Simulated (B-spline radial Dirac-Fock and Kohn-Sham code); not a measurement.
Level of theory: relaxed Dirac-Fock hole states (ΔSCF) with Breit and QED corrections and a finite nucleus; an atomic code on a B-spline grid. Correlation and solid-state effects are left out.

Question: Identify the element and charge state from the binding energies below (tabulated ground configuration; the least bound level is included).

```
level  binding energy (eV)
2p1/2              25907.7
   3s               7555.8
3p3/2               5911.7
4p1/2               2393.0
   5s               1123.3
5p3/2                935.4
   5d                802.3
```

Answer: Cf²⁸⁺: Z = 98 with 70 electrons, [Xe] 4f14 5d2.

Question: Identify the element and charge state from the binding energies below (tabulated ground configuration; the least bound level is included).

```
level  binding energy (eV)
   1s              39809.8
   2s               7135.8
2p1/2               6759.3
2p3/2               6349.6
3p1/2               2019.5
3p3/2               1935.2
   4p                889.4
```

Answer: La²⁶⁺: Z = 57 with 31 electrons, [Ar] 3d10 4s2 4p1. The hydrogen-like estimate √(E/Ry) = 54.1 for the K level lies 2.9 below Z (screening lowers it, relativity raises it); the outermost level, at 889.4 eV, points to the charge.

Question: Identify the element and charge state from the binding energies below (tabulated ground configuration; the least bound level is included).

| level | binding energy (eV) |
| --- | --- |
| K | 28254.0 |
| L2 | 4255.7 |
| M1 | 1133.6 |
| M2 | 1010.5 |
| M4 | 755.5 |
| M5 | 747.8 |
| N3 | 341.1 |

Answer: In¹³⁺: Z = 49 with 36 electrons, [Ar] 3d10 4s2 4p6. The hydrogen-like estimate √(E/Ry) = 45.6 for the K level lies 3.4 below Z (screening lowers it, relativity raises it); the outermost level, at 341.1 eV, points to the charge.

Question: Identify the element and charge state from the binding energies below (tabulated ground configuration; the least bound level is included).

```tsv
level	binding energy (eV)
K	124585.7
L1	28170.1
L2	27388.5
M1	10840.2
M2	10514.7
M3	9465.0
M4,5	8945.4
```

Answer: Np⁷²⁺: Z = 93 with 21 electrons, [Ar] 3d3. The hydrogen-like estimate √(E/Ry) = 95.7 for the K level lies 2.7 above Z (screening lowers it, relativity raises it); the outermost level, at 8945.4 eV, points to the charge.

Values without a named source are computed, but for edge energies of neutral atoms, which are taken from tables.
